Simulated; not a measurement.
Problem. These are the eigenvalues of the occupied orbitals of an atom or ion with whole-number occupations (hartree). All-electron calculation, scalar-relativistic Kohn-Sham, r2SCAN, spin-polarised, spherical densities, finite nucleus; meta-GGA in the generalised Kohn-Sham scheme; Fermi nuclear charge, rms radius of each element as measured or else 0.836 A^(1/3) + 0.57 fm. Program: a radial shooting solver on a logarithmic mesh with Libxc functionals.

orbital  eigenvalue
1s up     -3627.186
1s down   -3627.181
2s up     -662.6768
2s down   -662.6762
2p up     -562.1751
2p down   -562.1725
3s up     -163.8799
3s down   -163.8784
3p up     -135.3473
3p down   -135.3452
3d up     -107.9058
3d down   -107.9036
4s up     -40.23739
4s down   -40.23314
4p up     -30.85771
4p down   -30.85344
4d up     -20.48692
4d down   -20.48202
4f up      -9.20439
4f down    -9.19885
5s up      -8.69107
5s down    -8.67833
5p up      -5.95390
5p down    -5.94545
5d up      -2.88769
5d down    -2.87109
6s up      -1.94004
6s down    -1.81840
6p up      -1.32969

Which element is it, and in what charge state? The configuration may be excited. Open shells, if any, are filled with parallel spins first.

Solution. Z = 86, radon, charge +3: Rn3+ in [Hg] 6p3. The list shows which subshells hold electrons but not how many an open one holds; the 1s level, -3627.2 hartree, gives Z - s = 85.2 by -(Z - s)^2/2, which with screening and relativity narrows Z to a few neighbours, and the depths of the outer levels then fix element, charge and occupations together.

Timing: the run behind this needed 0.23 s on one thread (processor not recorded).
